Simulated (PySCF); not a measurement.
Species: TiCp*F3, C₁₀H₁₅F₃Ti (singlet state).
Geometry (PBE0-D3(BJ)/def2-SVP, Å), atoms numbered from 1 in this order:
```
atom  x, y, z in Å
Ti1   -0.044    0.147   -1.617
C2    -1.566   -2.227    0.194
C3    -0.716   -1.007    0.314
C4     0.712   -1.015    0.267
C5     1.538   -2.244    0.082
C6     1.167    0.327    0.386
C7     2.579    0.806    0.373
C8     0.019    1.167    0.470
C9     0.017    2.657    0.548
C10   -1.144    0.341    0.449
C11   -2.544    0.847    0.507
H12   -1.396   -2.906    1.045
H13   -1.327   -2.776   -0.729
H14   -2.634   -1.977    0.171
H15    2.597   -2.003   -0.082
H16    1.186   -2.823   -0.785
H17    1.476   -2.897    0.967
H18    2.747    1.503   -0.461
H19    2.824    1.323    1.313
H20    3.284   -0.027    0.253
H21    0.975    3.078    0.213
H22   -0.154    2.998    1.583
H23   -0.779    3.088   -0.077
H24   -2.718    1.595   -0.281
H25   -2.749    1.320    1.481
H26   -3.274    0.039    0.365
F27    1.419    0.863   -2.303
F28   -1.369    1.174   -2.182
F29   -0.245   -1.412   -2.435
```

Definitions: NICS(0) = −σiso at the ring centroid; NICS(1) = −σiso and NICS(1)zz = −σzz at ±1 Å along the ring normal z. Level: GIAO B3LYP/pcSseg-1 (pcSseg-2 on Ti) (PySCF, non-relativistic, gas phase) on the PBE0-D3(BJ)/def2-SVP geometry, one conformer.

Ring bond lengths (Å): C3–C4 1.429, C4–C6 1.422, C6–C8 1.425, C8–C10 1.427, C10–C3 1.420.

What do the NICS probes read (ppm)?

```
           ring                   type  NICS(0)  NICS(1), two faces  NICS(1)zz, two faces  rms pucker (Å)  centre to ring atoms, mean (Å)
C3–C4–C6–C8–C10  5-membered carbocycle    -18.2       -32.4 / -11.3           0.7 / -22.2            0.01                            1.21
```

What can be read from them?

- C3–C4–C6–C8–C10: mean NICS(1)zz -10.8 ppm, shielded. C3, C4, C6, C8, C10 have four or more neighbours, so the value isn't read as a sign of a π ring current. Ti1, outside the ring, lies only 1.00 Å from a NICS(1) probe, which then mostly feels that atom. The two faces differ by 22.9 ppm, so no symmetry operation interchanges them.

What field does 1 T along the ring normal induce along that normal at the second NICS(1) probe listed for ring C3–C4–C6–C8–C10, 1 Å off the ring?

NICSzz × B0 = -22.2 ppm × 1 T = -22 μT, against the applied field.

How do the values depend on the level or the medium?

```tsv
level	NICS(0), C3–C4–C6–C8–C10	mean NICS(1)zz, C3–C4–C6–C8–C10
B3LYP/pcSseg-1 (pcSseg-2 on Ti), gas	-18.2	-10.8
PBE/pcSseg-1 (pcSseg-2 on Ti), gas	-16.9	-7.2
PBE0/pcSseg-1 (pcSseg-2 on Ti), gas	-18.3	-12.0
```

The geometry is the same throughout.

Wall time of the runs with 29 atoms in the input: B3LYP/pcSseg-1 Ti:pcSseg-2 NMR shielding, 5.3 min; PBE/pcSseg-1 Ti:pcSseg-2 NMR shielding, 6.7 min; PBE0/pcSseg-1 Ti:pcSseg-2 NMR shielding, 7.3 min. They ran on 2 threads of Intel Xeon at 2.5 GHz. The times give a sense of scale, and aren't a controlled comparison. The hosts were shared with other jobs.
